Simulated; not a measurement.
Reactions of C$_{3}$H$_{8}$Cl$_{3}$HfN, SMILES `CC[N](C)[Hf]([Cl])([Cl])[Cl]`.

Calculated with an electronic-structure code (gas phase, PBE0-D4/def2-TZVP geometries, no zero-point term in ΔE). CBS: MP2 limit from def2 TZ/QZ plus the TZ coupled-cluster correction, frozen cores. This one scheme is used for every species. DFT in def2-TZVPP. def2 core potentials past Kr. For Hf, I, Se outer-core shells are correlated without core-valence functions, which leaves a few kJ/mol of doubt a bond. Scalar relativity is left out up to krypton. Each species was taken in one conformer, which may not be the lowest. Close contacts that the SMILES don't draw, and that count in the energies: H···Hf 2.69 Å in `CC[N](C)[Hf]([Cl])([Cl])[N](C)CC`.

```json
{"reaction": "`CC[N](C)[Hf]([Cl])([Cl])[Cl]` + HI → `[Cl][Hf]([Cl])([Cl])[I]` + `CCNC`", "CCSD(T)/CBS(def2) (kcal/mol)": "-14.7"}
{"reaction": "`CC[N](C)[Hf]([Cl])([Cl])[Cl]` + H₂S → `[SH][Hf]([Cl])([Cl])[Cl]` + `CCNC`", "CCSD(T)/CBS(def2) (kcal/mol)": "-0.7"}
{"reaction": "`CC[N](C)[Hf]([Cl])([Cl])[Cl]` + `CCNC` → `CC[N](C)[Hf]([Cl])([Cl])[N](C)CC` + HCl", "CCSD(T)/CBS(def2) (kcal/mol)": "?"}
{"reaction": "`CC[N](C)[Hf]([Cl])([Cl])[Cl]` + NH₃ → `[NH2][Hf]([Cl])([Cl])[Cl]` + `CCNC`", "CCSD(T)/CBS(def2) (kcal/mol)": "4.0"}
{"reaction": "`CC[N](C)[Hf]([Cl])([Cl])[Cl]` + H–F → `[F][Hf]([Cl])([Cl])[Cl]` + `CCNC`", "CCSD(T)/CBS(def2) (kcal/mol)": "-19.7"}
{"reaction": "`CC[N](C)[Hf]([Cl])([Cl])[Cl]` + H₂O → `[OH][Hf]([Cl])([Cl])[Cl]` + `CCNC`", "CCSD(T)/CBS(def2) (kcal/mol)": "-11.9"}
{"reaction": "`CC[N](C)[Hf]([Cl])([Cl])[Cl]` + `C[SeH]` → `C[Se][Hf]([Cl])([Cl])[Cl]` + `CCNC`", "CCSD(T)/CBS(def2) (kcal/mol)": "?"}
```

Task: Fill in the missing values. (Best estimate.)

Result: Computed: `CC[N](C)[Hf]([Cl])([Cl])[Cl]` + `CCNC` → `CC[N](C)[Hf]([Cl])([Cl])[N](C)CC` + HCl: +19.5 kcal/mol; `CC[N](C)[Hf]([Cl])([Cl])[Cl]` + `C[SeH]` → `C[Se][Hf]([Cl])([Cl])[Cl]` + `CCNC`: -3.2 kcal/mol.

Largest T1 diagnostic: 0.014, for `[SH][Hf]([Cl])([Cl])[Cl]`.

Wall times of runs on species here (2 to 27 atoms): PBE0-D4/def2-TZVPP single point (16 runs), 0.15 to 67 s each on 2 to 10 threads, plus one NVIDIA H100 GPU for 2 of the runs; CCSD(T)/def2-TZVPP single point (16 runs), 0.25 s to 5.9 min each on 2 to 10 threads, plus one NVIDIA H100 GPU for 3 of the runs. They ran on various AMD EPYC, Arm Neoverse and Intel Xeon processors (where recorded). Some hosts and some GPUs were shared, so the times are rough. The program was a development build.
